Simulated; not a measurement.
Reactions of CH6BFSi (`CB(F)[SiH3]`).

Gas-phase electronic energies from the program, PBE0-D4/def2-TZVP geometries. CBS: MP2 limit from def2 TZ/QZ plus the TZ coupled-cluster correction, frozen cores. This one scheme is used for every species. For Br, Ge outer-core shells are correlated without core-valence functions, which leaves a few kJ/mol of doubt a bond. Scalar relativity is left out up to krypton. One conformer a species, not always the lowest.

(1) Order these by ΔE at CCSD(T)/CBS, lowest first. (An estimate is asked.)
A. `CB(F)[SiH3]` + `BrC1O[SiH2]1` → `[SiH3][Si@H]1O[C@@H]1Br` + `CBF`
B. `CB(F)[SiH3]` + `NCF` → `CB(F)C(N)F` + SiH₄
C. `CB(F)[SiH3]` + `[SH][GeH2][Cl]` → `C[S][GeH2][Cl]` + `FB[SiH3]`
D. `CB(F)[SiH3]` + `CC(C)S` → `CC(C)S[SiH3]` + `CBF`

Largest T1 diagnostic: 0.014, for `FB[SiH3]`.

Answers

(1) D (-83.0 kJ/mol), A (-32.4 kJ/mol), B (-14.0 kJ/mol), C (+65.4 kJ/mol).

Wall times of runs on species here: PBE0-D4/def2-TZVP vibrational analysis (10 runs), 9 s to 5.3 min each. They ran on 2 to 4 threads of various AMD EPYC, Arm Neoverse and Intel Xeon processors (where recorded). Some shared hosts; development build.
